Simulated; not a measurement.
A nudged elastic band was laid between two geometries of C$_{2}$H$_{6}$BClO (11 atoms, charge 0, multiplicity 1).

All numbers below come from RKS PBE0-D4/def2-SVP.

```json
{
 "movable images": "7",
 "climbing image": "yes",
 "spring": "5.0 eV/Å²",
 "optimiser": "quadratic models (default)",
 "start path": "through a guess of the saddle point",
 "force threshold": "0.05 eV/Å",
 "iteration limit": "60",
 "end points": "relaxed"
}
```

First end point:

```xyz
11
Properties=species:S:1:pos:R:3
O 0.027 1.663 1.548
B -0.471 0.829 0.611
C 0.226 -0.564 0.379
C 0.245 -0.980 -1.076
Cl 1.095 0.254 -2.072
H -0.477 2.478 1.630
H -1.471 1.141 -0.010
H -0.353 -1.320 0.947
H 1.244 -0.568 0.800
H -0.770 -1.061 -1.490
H 0.770 -1.930 -1.248
```

Last end point:

```xyz
11
Properties=species:S:1:pos:R:3
O -0.369 1.916 1.288
B -0.717 0.867 0.517
C 0.138 -0.461 0.404
C 0.283 -0.927 -1.030
Cl 1.095 0.333 -2.020
H 0.484 1.801 1.722
H -1.772 0.972 -0.071
H -0.404 -1.247 0.966
H 1.134 -0.368 0.871
H -0.696 -1.105 -1.497
H 0.889 -1.838 -1.128
```

(1) What changes between the two ends?

(2) Give the energies along the band, and the barrier.

(3) What is the geometry of the highest image?

(4) What are the harmonic wavenumbers there?

Answers

(1) No bond is made or broken. The dihedral H6–O1–B2–C3 goes from -179 to 4°.

(2) The forces met the threshold. The highest image is number 5 of 0 to 8, 14.0 kcal/mol above the first end and 13.0 kcal/mol above the last; the last end lies 1.0 kcal/mol above the first. A vibrational analysis at the climbing image gives one clearly imaginary mode, 791i cm⁻¹: a first-order saddle point.

```json
{"image": "0", "path coordinate (Å)": "0.00", "energy (kcal/mol)": "0.0", "dihedral H6–O1–B2–C3 (°)": "-179"}
{"image": "1", "path coordinate (Å)": "0.27", "energy (kcal/mol)": "0.1", "dihedral H6–O1–B2–C3 (°)": "179"}
{"image": "2", "path coordinate (Å)": "0.54", "energy (kcal/mol)": "0.7", "dihedral H6–O1–B2–C3 (°)": "171"}
{"image": "3", "path coordinate (Å)": "0.80", "energy (kcal/mol)": "4.2", "dihedral H6–O1–B2–C3 (°)": "149"}
{"image": "4", "path coordinate (Å)": "1.07", "energy (kcal/mol)": "10.5", "dihedral H6–O1–B2–C3 (°)": "122"}
{"image": "5", "path coordinate (Å)": "1.34", "energy (kcal/mol)": "14.0", "dihedral H6–O1–B2–C3 (°)": "92"}
{"image": "6", "path coordinate (Å)": "1.72", "energy (kcal/mol)": "7.8", "dihedral H6–O1–B2–C3 (°)": "46"}
{"image": "7", "path coordinate (Å)": "2.09", "energy (kcal/mol)": "1.5", "dihedral H6–O1–B2–C3 (°)": "9"}
{"image": "8", "path coordinate (Å)": "2.47", "energy (kcal/mol)": "1.0", "dihedral H6–O1–B2–C3 (°)": "4"}
```

(3) 
```xyz
11
Properties=species:S:1:pos:R:3:forces:R:3
O -0.268 1.698 1.546 0.00 0.00 -0.01
B -0.642 0.780 0.615 0.00 0.00 0.00
C 0.126 -0.590 0.424 0.00 0.00 0.00
C 0.269 -0.925 -1.043 0.00 -0.01 0.00
Cl 1.115 0.423 -1.894 0.00 0.00 0.00
H 0.338 2.413 1.350 0.00 0.00 0.00
H -1.657 0.973 -0.037 0.00 0.00 0.00
H -0.480 -1.382 0.909 0.00 0.00 0.00
H 1.107 -0.585 0.924 0.00 0.00 0.00
H -0.706 -1.031 -1.537 0.00 0.00 0.00
H 0.862 -1.830 -1.235 0.00 0.00 0.00
```

(4) 791i, 39, 137, 226, 353, 444, 568, 644, 698, 840, 966, 998, 1030, 1114, 1130, 1183, 1280, 1305, 1406, 1419, 1466, 2531, 3036, 3105, 3121, 3177, 4007 cm⁻¹.

Run time: 6.9 min on 2 threads of Arm Neoverse V1, on a shared host, peak memory 0.23 GiB.
